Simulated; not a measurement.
Reactions of CCl₃GeN (`N#[C][Ge]([Cl])([Cl])[Cl]`).

Gas-phase electronic energies from the program, PBE0-D4/def2-TZVP geometries. CCSD(T)/CBS is the MP2 limit (def2-TZVPP, def2-QZVPP) plus CCSD(T) − MP2 in def2-TZVPP, frozen cores. This one scheme is used for every species. Elements past krypton have def2 core potentials. For Ge, I outer-core shells are correlated without core-valence functions, which leaves a few kJ/mol of doubt a bond. Scalar relativity is left out up to krypton. Each species was taken in one conformer, which may not be the lowest.

(1) Order these by ΔE at CCSD(T)/CBS, lowest first. (An estimate is asked.)
A. `N#[C][Ge]([Cl])([Cl])[Cl]` + H₂S → `[SH][Ge]([Cl])([Cl])[Cl]` + `C#N`
B. `N#[C][Ge]([Cl])([Cl])[Cl]` + `CCCCCCC` → `CCCCCCCC#N` + `[Cl][GeH]([Cl])[Cl]`
C. `N#[C][Ge]([Cl])([Cl])[Cl]` + `OBO` → `N#COBO` + `[Cl][GeH]([Cl])[Cl]`
D. `N#[C][Ge]([Cl])([Cl])[Cl]` + HI → `[Cl][Ge]([Cl])([Cl])[I]` + `C#N`

Largest T1 diagnostic: 0.015, for `N#COBO`.

Answers

(1) D (-19.0 kcal/mol), A (-11.9 kcal/mol), B (+0.2 kcal/mol), C (+24.0 kcal/mol).

Wall-clock times of runs on species here: PBE0-D4/def2-TZVP vibrational analysis (8 runs), 2.9 s to 2.7 min each. They ran on 2 to 4 threads of Arm Neoverse V1 or Arm Neoverse V2 (where recorded). Some shared hosts; development build.
